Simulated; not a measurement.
Consider the ligand exchange at the Al–C bond: `C=[C](C)[AlH][CH3]` + `NBO` → `[CH3][AlH][O]BN` + `C=CC`.

Program: an electronic-structure code. Geometries: PBE0-D4/def2-TZVP. ΔE: electronic, gas phase. CBS: MP2 limit from def2 TZ/QZ plus the TZ coupled-cluster correction, frozen cores. This one scheme is used for every species. DFT in def2-TZVPP. B3LYP here is the variant with VWN-RPA as its local correlation; programs differ in this. One conformer a species, not always the lowest.

CCSD(T)/CBS gives -1.49 eV.

Problem. Another level gave -1.57 eV. Which?
A. HF/def2-TZVPP
B. PBE-D4/def2-TZVPP
C. r2SCAN/def2-TZVPP
D. B3LYP/def2-TZVPP

Solution. D. B3LYP -1.57, r2SCAN -1.51, PBE-D4 -1.37, HF/def2-TZVPP -1.68 eV.

Largest T1 diagnostic among the species: 0.012.

In def2-TZVPP, CCSD(T) changes the Hartree–Fock value by +0.20 eV (the triples alone add +0.04 eV) and MP2 changes it by +0.20 eV. From PBE to PBE0 (25 % exact exchange), in def2-TZVPP and without D4, ΔE moves by −0.03 eV. The D4 term adds +0.05 eV with B3LYP and +0.03 eV with PBE0; it sums over pairs of atoms, weighted by their polarisabilities, and B3LYP, whose exchange is more repulsive, gets the larger term.

CCSD(T)/CBS has its own doubt, a few kJ/mol and more with outer-core shells, so smaller differences from it don't rank the levels.

Wall times of runs on species here (7 to 14 atoms): PBE-D4/def2-TZVPP single point (4 runs), 1.1 to 2.9 s each; CCSD(T)/def2-TZVPP single point (4 runs), 11 s to 2.9 min each. They ran on 2 to 4 threads of Arm Neoverse V1 or Arm Neoverse V2 (where recorded). Some hosts were shared, and the program was a development build.
